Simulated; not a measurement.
Task: Neutral francium is in [Rn] 7s1. All-electron calculation, scalar-relativistic Kohn-Sham, r2SCAN, spin-polarised, spherical densities, finite nucleus; meta-GGA in the generalised Kohn-Sham scheme; Fermi nuclear charge, rms radius of each element as measured or else 0.836 A^(1/3) + 0.57 fm. Program: a radial shooting solver on a logarithmic mesh with Libxc functionals. Open shells are filled with parallel spins first. One electron is removed from 6p, 7s, 6s, 5d in turn, with full relaxation. Which removal costs least, and what does each cost?

Result: 7s 3.950 eV; 6p 16.453 eV; 6s 33.667 eV; 5d 65.764 eV. The 7s electron leaves first.

Timing: 5 timed runs behind this took 0.28 to 3.9 s of wall time each (median 0.3 s), on one thread (processor not recorded).
